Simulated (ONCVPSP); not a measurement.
Pseudopotential generation for Lu: ONCV, PBE, scalar-relativistic.

ONCVPSP 4.0.1 input, shortened (lines: element, Z, core and valence counts, functional; n l f; lmax; l rc ep ncon nbas qcut; lloc lpopt rc5 dvloc0; l nproj debl; icmod fcfact rcfact), PBE, scalar-relativistic:

```
  Lu 71.00   11    3        4      upf
    1    0    2.00
    2    0    2.00
    2    1    6.00
    3    0    2.00
    3    1    6.00
    3    2   10.00
    4    0    2.00
    4    1    6.00
    4    2   10.00
    5    0    2.00
    5    1    6.00
    4    3   14.00
    5    2    1.00
    6    0    2.00
    3
    0    2.95    0.00    4    8    1.90
    1    2.90    0.05    4    7    3.10
    2    2.55    0.00    5    9    6.90
    3    1.10    0.00    4    9   12.90
    4    5    1.05    0.00
    0    2    1.90
    1    2    4.00
    2    2    0.70
    3    2    3.00
    1    0.25    0.00
```

All-electron outer shells of the reference configuration (PBE, scalar-relativistic, ld1.x):

| shell | level (eV) | outermost node (bohr) | outermost maximum (bohr) |
| --- | --- | --- | --- |
| 5p | -31.66 | 0.61 | 1.19 |
| 4f | -9.62 | – | 0.47 |
| 6s | -4.66 | 1.41 | 3.08 |
| 5d | -1.75 | 0.68 | 1.84 |

Question: Does the generator finish with these settings?

Answer: Yes, a potential is produced and its reference levels are reproduced.

Question: Estimate the cutoffs (Ha) at which the residual kinetic energy of the hardest occupied pseudo-wave falls to 1 and 0.1 mHa per electron.

Answer: 149 Ha and 290 Ha.

Question: What does a ghost test show?

Answer: Ghosts flagged at negative energy: s at -197.8 eV, p at -59.2 eV; GHOST(+) flagged for s at 38.6 eV, p at 126.7 eV. A true bound ghost makes a file unfit for plane-wave use.

Question: Which valence shell sets the plane-wave cutoff?

Answer: 4f: 149 Ha for 1 mHa per electron, against 11 Ha for 5d.

Its largest configuration-test error is -27 meV (4f14 5d0 6s2). 1 of 4 tests not solved or not reliable.

Run time: the ONCVPSP run behind this took 4.8 s on one thread (processor not recorded).
